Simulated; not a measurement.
Consider the substitution at a C–O bond: `BSCO` + NH₃ → `BSCN` + H₂O.

Program: an electronic-structure code. Geometries: PBE0-D4/def2-TZVP. ΔE: electronic, gas phase. CBS: MP2 limit from def2 TZ/QZ plus the TZ coupled-cluster correction, frozen cores. This one scheme is used for every species. Functionals use def2-TZVPP. HSE06 is defined as in plane-wave codes. One conformer a species, not always the lowest.

`BSCO`:

Cartesian coordinates in Å:
```
B 1.284 0.264 1.157
S 1.129 -0.148 -0.542
C -0.646 0.143 -0.899
O -1.380 -1.032 -0.997
H 0.339 0.654 1.775
H 2.363 0.137 1.648
H -0.696 0.630 -1.873
H -1.018 0.823 -0.127
H -1.375 -1.472 -0.142
```

NH₃:

Z-matrix (Å, degrees):
```
N
H 1 1.013
H 1 1.013 2 107.1
H 1 1.013 2 107.1 3 -114.5
```

`BSCN`:

```xyz
10

B     1.073   -0.061    1.663
S    -0.642   -0.121    1.285
C    -0.678   -0.432   -0.511
N    -0.236    0.724   -1.249
H     1.356    0.161    2.800
H     1.890   -0.255    0.818
H    -1.707   -0.757   -0.713
H    -0.010   -1.268   -0.719
H    -0.878    1.498   -1.136
H    -0.170    0.511   -2.238
```

H₂O:

Z-matrix (Å, degrees):
```
O
H 1 0.960
H 1 0.960 2 105.1
```

Problem. Is it downhill or uphill in electronic energy at CCSD(T)/CBS, and by how much? (Estimate.)

Solution. The calculation gave: Downhill: ΔE = -8.6 kJ/mol.

Problem. What do these levels give: BLYP-D4, PBE0-D4, r2SCAN0-D4, HSE06-D4, revPBE, r2SCAN, r2SCAN0, CCSD/def2-SVP, CCSD(T)/def2-SVP, SCS-MP2/def2-TZVPP, CCSD/def2-TZVPP, HF/def2-QZVPP? (Best estimate.)

Solution. Computed: BLYP-D4 -0.1, PBE0-D4 -4.6, r2SCAN0-D4 -3.9, HSE06-D4 -4.4, revPBE 2.3, r2SCAN 0.2, r2SCAN0 -3.3, CCSD/def2-SVP -6.9, CCSD(T)/def2-SVP -5.9, SCS-MP2/def2-TZVPP -7.6, CCSD/def2-TZVPP -6.8, HF/def2-QZVPP -4.2 kJ/mol.

Largest T1 diagnostic among the species: 0.014.

From PBE to PBE0 (25 % exact exchange), in def2-TZVPP and without D4, ΔE moves by −4.0 kJ/mol. Leaving LDA and LC-ωPBE aside and taking each functional with its dispersion term where it has one, the values, not all of them listed here, spread over 7.5 kJ/mol, from PBE-QIDH to B97M-V.

Wall times of runs on species here (3 to 10 atoms): BLYP-D4/def2-TZVPP single point (4 runs), 0.2 to 2.6 s each; PBE0-D4/def2-TZVPP single point (4 runs), 0.2 to 3.4 s each; r2SCAN0-D4/def2-TZVPP single point (4 runs), 0.4 to 6 s each; B97M-V/def2-TZVPP single point (4 runs), 0.55 to 12 s each; CCSD(T)/def2-TZVPP single point (4 runs), 0.3 to 89 s each; PBE0-D4/def2-TZVP vibrational analysis (4 runs), 0.8 s to 2.4 min each. They ran on 2 threads of AMD EPYC 7R13 or Arm Neoverse V1 (where recorded). Some hosts were shared, and the program was a development build.
